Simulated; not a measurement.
Nudged elastic band run: Cl2GaH3N

Input file:

```yaml
crystal:
  periodic: [false, false, false]
  atoms:
    - { symbol: Ga, position_ang: [0.022098, -0.143469, -0.053549] }
    - { symbol: Cl, position_ang: [-0.094426, -1.138016, 1.847439] }
    - { symbol: "N", position_ang: [1.600099, 0.02727, -0.894958] }
    - { symbol: H, position_ang: [2.472926, -0.323431, -0.517583] }
    - { symbol: H, position_ang: [1.704856, 0.487047, -1.792144] }
    - { symbol: Cl, position_ang: [-1.773107, 0.635335, -0.935024] }
    - { symbol: H, position_ang: [0.059853, 0.455264, 4.450821] }
magnetization:
  spin_polarized: true
  initial_magnetization: 1
basis:
  gaussian: { orbitals: def2-SVP }
hamiltonian:
  xc: b3lyp
  dispersion: d4
neb:
  order_check: false
  images: 5
  f_tol: 0.03
  max_iterations: 60
  final_atoms:
    - { symbol: Ga, position_ang: [0.01714255, -0.75098623, -0.31811637] }
    - { symbol: Cl, position_ang: [0.32617955, -0.53905679, 2.87330942] }
    - { symbol: "N", position_ang: [1.54183208, -0.02473856, -1.07872829] }
    - { symbol: H, position_ang: [2.36651561, -0.61635906, -1.16098154] }
    - { symbol: H, position_ang: [1.8094416, 0.90188422, -0.74462239] }
    - { symbol: Cl, position_ang: [-1.49244676, 0.8161841, 0.23046581] }
    - { symbol: H, position_ang: [-0.57636563, 0.21307232, 2.30367536] }
  initial_path:
    images:
      - { positions_ang: [[0.022098, -0.143469, -0.053549], [-0.094426, -1.138016, 1.847439], [1.600099, 0.02727, -0.894958], [2.472926, -0.323431, -0.517583], [1.704856, 0.487047, -1.792144], [-1.773107, 0.635335, -0.935024], [0.059853, 0.455264, 4.450821]] }
      - { positions_ang: [[0.01499034, -0.08813163, -0.03590709], [-0.06439946, -0.7765511, 2.06102811], [1.62463291, 0.02249747, -0.91761469], [2.35503758, -0.51811477, -0.75908775], [1.8521969, 0.63407178, -1.59885559], [-1.82746751, 0.45762007, -0.99758212], [0.03730826, 0.26860818, 4.35302112]] }
      - { positions_ang: [[0.00788268, -0.03279426, -0.01826517], [-0.03437293, -0.4150862, 2.27461723], [1.64916682, 0.01772494, -0.94027139], [2.23714915, -0.71279854, -1.0005925], [1.99953779, 0.78109657, -1.40556717], [-1.88182803, 0.27990514, -1.06014024], [0.01476351, 0.08195235, 4.25522124]] }
      - { positions_ang: [[0.00077502, 0.02254311, -0.00062326], [-0.00434639, -0.05362131, 2.48820634], [1.67370072, 0.01295241, -0.96292808], [2.11926073, -0.90748231, -1.24209725], [2.14687869, 0.92812135, -1.21227876], [-1.93618854, 0.1021902, -1.12269836], [-0.00778123, -0.10470347, 4.15742137]] }
      - { positions_ang: [[0.00623086, -0.2353, -0.10645429], [0.10582892, -0.21543314, 2.61657403], [1.62974451, 0.00038875, -1.00152815], [2.20167902, -0.81044122, -1.21505868], [2.03439966, 0.91937564, -1.0563933], [-1.78827461, 0.34018817, -0.67164364], [-0.19730936, 0.00122179, 3.53950603]] }
      - { positions_ang: [[0.01168671, -0.49314311, -0.21228533], [0.21600424, -0.37724497, 2.74494173], [1.58578829, -0.0121749, -1.04012822], [2.28409732, -0.71340014, -1.18802011], [1.92192063, 0.91062993, -0.90050785], [-1.64036069, 0.57818613, -0.22058891], [-0.3868375, 0.10714706, 2.9215907]] }
      - { positions_ang: [[0.01714255, -0.75098623, -0.31811637], [0.32617955, -0.53905679, 2.87330942], [1.54183208, -0.02473856, -1.07872829], [2.36651561, -0.61635906, -1.16098154], [1.8094416, 0.90188422, -0.74462239], [-1.49244676, 0.8161841, 0.23046581], [-0.57636563, 0.21307232, 2.30367536]] }
```

Run as:

```bash
$ dft run input.yaml --threads 4 --pin off --max-ram 5120MiB --backend cpu --events-out ev --progress --plain --runs-dir out
```

Output, in part (warnings, iteration lines, the closing report on the highest movable image, with atoms numbered from 0):

```
NEB end point (image 0): max|allowed force component| = 7.525e-3 eV/Å (the criterion of neb.relax_end_points is 1.000e-2)
NEB end point (image 6): max|allowed force component| = 1.811e-2 eV/Å (the criterion of neb.relax_end_points is 1.000e-2)
NEB iter   1: max|band force component| = 5.415e1 eV/Å  barrier→ = 11.7990 eV  barrier← = 12.2091 eV  Δτ_max = 0.2000 Å  (218 SCF iters)
NEB iter   2: max|band force component| = 2.214e1 eV/Å  barrier→ = 3.5066 eV  barrier← = 3.9167 eV  Δτ_max = 0.2000 Å  (174 SCF iters)
NEB iter   3: max|band force component| = 1.286e1 eV/Å  barrier→ = 1.2638 eV  barrier← = 1.6740 eV  Δτ_max = 0.2000 Å  (169 SCF iters)
NEB iter   4: max|band force component| = 5.812e0 eV/Å  barrier→ = 0.4165 eV  barrier← = 0.8266 eV  Δτ_max = 0.1982 Å  (162 SCF iters)
NEB iter   5: max|band force component| = 2.113e0 eV/Å  barrier→ = 0.3921 eV  barrier← = 0.8022 eV  Δτ_max = 0.1932 Å  (161 SCF iters)
NEB iter   6: max|band force component| = 5.526e-1 eV/Å  barrier→ = 0.3726 eV  barrier← = 0.7827 eV  Δτ_max = 0.1446 Å  (161 SCF iters)
NEB iter   7: max|band force component| = 2.988e-1 eV/Å  barrier→ = 0.3460 eV  barrier← = 0.7561 eV  CI = image 2  Δτ_max = 0.1984 Å  (165 SCF iters)
NEB iter   8: max|band force component| = 3.516e-1 eV/Å  barrier→ = 0.4054 eV  barrier← = 0.8156 eV  CI = image 2  Δτ_max = 0.1974 Å  (160 SCF iters)
NEB iter   9: max|band force component| = 3.920e-1 eV/Å  barrier→ = 0.4196 eV  barrier← = 0.8297 eV  CI = image 2  Δτ_max = 0.1965 Å  (161 SCF iters)
NEB iter  10: max|band force component| = 5.923e-1 eV/Å  barrier→ = 0.3692 eV  barrier← = 0.7793 eV  CI = image 2  Δτ_max = 0.0995 Å  (164 SCF iters)
NEB iter  11: max|band force component| = 4.205e-1 eV/Å  barrier→ = 0.3359 eV  barrier← = 0.7460 eV  CI = image 2  Δτ_max = 0.2000 Å  (164 SCF iters)
NEB iter  12: max|band force component| = 4.005e-1 eV/Å  barrier→ = 0.3343 eV  barrier← = 0.7444 eV  CI = image 2  Δτ_max = 0.1970 Å  (160 SCF iters)
NEB iter  13: max|band force component| = 5.302e-1 eV/Å  barrier→ = 0.2956 eV  barrier← = 0.7057 eV  CI = image 2  Δτ_max = 0.1983 Å  (164 SCF iters)
NEB iter  14: max|band force component| = 1.882e0 eV/Å  barrier→ = 0.3456 eV  barrier← = 0.7557 eV  CI = image 3  Δτ_max = 0.2000 Å  (159 SCF iters)
NEB iter  15: max|band force component| = 1.108e0 eV/Å  barrier→ = 0.4301 eV  barrier← = 0.8402 eV  CI = image 3  Δτ_max = 0.1972 Å  (167 SCF iters)
NEB iter  16: max|band force component| = 1.361e0 eV/Å  barrier→ = 0.5091 eV  barrier← = 0.9192 eV  CI = image 3  Δτ_max = 0.1977 Å  (164 SCF iters)
NEB iter  17: max|band force component| = 1.266e0 eV/Å  barrier→ = 0.4435 eV  barrier← = 0.8536 eV  CI = image 3  Δτ_max = 0.1974 Å  (162 SCF iters)
NEB iter  18: max|band force component| = 1.297e0 eV/Å  barrier→ = 0.4735 eV  barrier← = 0.8837 eV  CI = image 3  Δτ_max = 0.1984 Å  (161 SCF iters)
NEB iter  19: max|band force component| = 1.094e0 eV/Å  barrier→ = 0.5204 eV  barrier← = 0.9305 eV  CI = image 3  Δτ_max = 0.2000 Å  (160 SCF iters)
NEB iter  20: max|band force component| = 6.113e-1 eV/Å  barrier→ = 0.4945 eV  barrier← = 0.9046 eV  CI = image 3  Δτ_max = 0.2000 Å  (166 SCF iters)
NEB iter  21: max|band force component| = 5.020e-1 eV/Å  barrier→ = 0.4963 eV  barrier← = 0.9064 eV  CI = image 3  Δτ_max = 0.2000 Å  (165 SCF iters)
NEB iter  22: max|band force component| = 3.297e-1 eV/Å  barrier→ = 0.4746 eV  barrier← = 0.8848 eV  CI = image 3  Δτ_max = 0.2000 Å  (162 SCF iters)
NEB iter  23: max|band force component| = 1.688e-1 eV/Å  barrier→ = 0.4397 eV  barrier← = 0.8499 eV  CI = image 3  Δτ_max = 0.1991 Å  (161 SCF iters)
NEB iter  24: max|band force component| = 4.096e-1 eV/Å  barrier→ = 0.4321 eV  barrier← = 0.8422 eV  CI = image 3  Δτ_max = 0.0998 Å  (160 SCF iters)
NEB iter  25: max|band force component| = 1.751e-1 eV/Å  barrier→ = 0.4261 eV  barrier← = 0.8362 eV  CI = image 3  Δτ_max = 0.1976 Å  (156 SCF iters)
NEB iter  26: max|band force component| = 3.230e-1 eV/Å  barrier→ = 0.4235 eV  barrier← = 0.8336 eV  CI = image 3  Δτ_max = 0.1018 Å  (155 SCF iters)
NEB iter  27: max|band force component| = 1.489e-1 eV/Å  barrier→ = 0.4223 eV  barrier← = 0.8324 eV  CI = image 3  Δτ_max = 0.1960 Å  (152 SCF iters)
NEB iter  28: max|band force component| = 3.535e-1 eV/Å  barrier→ = 0.4220 eV  barrier← = 0.8321 eV  CI = image 3  Δτ_max = 0.1007 Å  (154 SCF iters)
NEB iter  29: max|band force component| = 1.019e-1 eV/Å  barrier→ = 0.4219 eV  barrier← = 0.8320 eV  CI = image 3  Δτ_max = 0.2000 Å  (156 SCF iters)
NEB iter  30: max|band force component| = 8.514e-2 eV/Å  barrier→ = 0.4219 eV  barrier← = 0.8320 eV  CI = image 3  Δτ_max = 0.1414 Å  (151 SCF iters)
NEB iter  31: max|band force component| = 7.099e-2 eV/Å  barrier→ = 0.4219 eV  barrier← = 0.8320 eV  CI = image 3  Δτ_max = 0.0276 Å  (148 SCF iters)
NEB iter  32: max|band force component| = 5.889e-2 eV/Å  barrier→ = 0.4219 eV  barrier← = 0.8320 eV  CI = image 3  Δτ_max = 0.1910 Å  (142 SCF iters)
NEB iter  33: max|band force component| = 3.222e-1 eV/Å  barrier→ = 0.4219 eV  barrier← = 0.8320 eV  CI = image 3  Δτ_max = 0.1005 Å  (147 SCF iters)
NEB iter  34: max|band force component| = 6.307e-2 eV/Å  barrier→ = 0.4219 eV  barrier← = 0.8320 eV  CI = image 3  Δτ_max = 0.1549 Å  (143 SCF iters)
NEB iter  35: max|band force component| = 1.578e-1 eV/Å  barrier→ = 0.4219 eV  barrier← = 0.8320 eV  CI = image 3  Δτ_max = 0.0772 Å  (139 SCF iters)
NEB iter  36: max|band force component| = 2.668e-1 eV/Å  barrier→ = 0.4219 eV  barrier← = 0.8320 eV  CI = image 3  Δτ_max = 0.0394 Å  (144 SCF iters)
NEB iter  37: max|band force component| = 2.284e-1 eV/Å  barrier→ = 0.4219 eV  barrier← = 0.8320 eV  CI = image 3  Δτ_max = 0.0402 Å  (135 SCF iters)
NEB iter  38: max|band force component| = 1.135e-1 eV/Å  barrier→ = 0.4219 eV  barrier← = 0.8320 eV  CI = image 3  Δτ_max = 0.0395 Å  (135 SCF iters)
NEB iter  39: max|band force component| = 1.616e-1 eV/Å  barrier→ = 0.4219 eV  barrier← = 0.8320 eV  CI = image 3  Δτ_max = 0.0197 Å  (135 SCF iters)
NEB iter  40: max|band force component| = 5.843e-2 eV/Å  barrier→ = 0.4219 eV  barrier← = 0.8320 eV  CI = image 3  Δτ_max = 0.0338 Å  (126 SCF iters)
NEB iter  41: max|band force component| = 4.400e-2 eV/Å  barrier→ = 0.4219 eV  barrier← = 0.8320 eV  CI = image 3  Δτ_max = 0.0391 Å  (129 SCF iters)
NEB iter  42: max|band force component| = 5.770e-1 eV/Å  barrier→ = 0.4219 eV  barrier← = 0.8320 eV  CI = image 3  Δτ_max = 0.0196 Å  (134 SCF iters)
NEB iter  43: max|band force component| = 9.609e-2 eV/Å  barrier→ = 0.4219 eV  barrier← = 0.8320 eV  CI = image 3  Δτ_max = 0.0390 Å  (130 SCF iters)
NEB iter  44: max|band force component| = 2.904e-1 eV/Å  barrier→ = 0.4219 eV  barrier← = 0.8320 eV  CI = image 3  Δτ_max = 0.0196 Å  (137 SCF iters)
NEB iter  45: max|band force component| = 3.883e-2 eV/Å  barrier→ = 0.4219 eV  barrier← = 0.8320 eV  CI = image 3  Δτ_max = 0.0391 Å  (129 SCF iters)
NEB iter  46: max|band force component| = 9.566e-2 eV/Å  barrier→ = 0.4219 eV  barrier← = 0.8320 eV  CI = image 3  Δτ_max = 0.0197 Å  (131 SCF iters)
NEB iter  47: max|band force component| = 3.185e-2 eV/Å  barrier→ = 0.4219 eV  barrier← = 0.8320 eV  CI = image 3  Δτ_max = 0.0390 Å  (130 SCF iters)
NEB iter  48: max|band force component| = 4.770e-1 eV/Å  barrier→ = 0.4219 eV  barrier← = 0.8320 eV  CI = image 3  Δτ_max = 0.0196 Å  (131 SCF iters)
NEB iter  49: max|band force component| = 7.742e-2 eV/Å  barrier→ = 0.4219 eV  barrier← = 0.8320 eV  CI = image 3  Δτ_max = 0.0394 Å  (130 SCF iters)
NEB iter  50: max|band force component| = 1.300e-1 eV/Å  barrier→ = 0.4219 eV  barrier← = 0.8320 eV  CI = image 3  Δτ_max = 0.0195 Å  (131 SCF iters)
NEB iter  51: max|band force component| = 2.709e-1 eV/Å  barrier→ = 0.4219 eV  barrier← = 0.8320 eV  CI = image 3  Δτ_max = 0.0098 Å  (128 SCF iters)
NEB iter  52: max|band force component| = 2.899e-2 eV/Å  barrier→ = 0.4219 eV  barrier← = 0.8320 eV  CI = image 3  Δτ_max = 0.0000 Å  (281 SCF iters)
Total energy: -78949.42143541 eV, -2901.3377239115 hartree
Atom 0 at     0.026935    -0.259792     0.028476 Å, force     0.000004     0.000003    -0.000006 eV/Å
Atom 1 at    -0.009357    -0.107223     2.352641 Å, force    -0.000001    -0.000001    -0.000002 eV/Å
Atom 2 at     1.569604     0.161579    -0.834015 Å, force    -0.000001    -0.000003     0.000014 eV/Å
Atom 3 at     1.654116     0.041915    -1.839739 Å, force    -0.000002    -0.000001    -0.000002 eV/Å
Atom 4 at     2.469479     0.107699    -0.366887 Å, force     0.000001     0.000001    -0.000006 eV/Å
Atom 5 at    -1.814888    -0.385505    -1.112199 Å, force    -0.000001    -0.000000     0.000001 eV/Å
Atom 6 at     0.096410     0.441327     3.876724 Å, force    -0.000001    -0.000000     0.000002 eV/Å
Dipole moment:     0.530070    -0.054079    -0.118234 e Å
```

The run converged. A vibrational analysis at the climbing image gives one clearly imaginary mode, 735i cm⁻¹: a first-order saddle point.

Final band (atoms are numbered from 1 in the order of the input):

| image | path coordinate (Å) | energy (kcal/mol) | Ga1–Cl2 (Å) | Cl2–H7 (Å) |
| --- | --- | --- | --- | --- |
| 0 | 0.00 | 0.0 | 2.15 | 3.06 |
| 1 | 3.42 | 0.6 | 2.15 | 6.22 |
| 2 | 6.84 | 0.6 | 2.15 | 5.82 |
| 3 | 10.27 | 9.7 | 2.33 | 1.62 |
| 4 | 12.02 | -6.6 | 3.04 | 1.29 |
| 5 | 13.78 | -7.9 | 2.96 | 1.31 |
| 6 | 15.53 | -9.5 | 3.21 | 1.31 |

Time of the run: 13 min on 4 threads of Intel(R) Xeon(R) Platinum 8259CL CPU @ 2.50GHz (Skylake/Cascade Lake), on a shared host, peak memory 0.39 GiB.
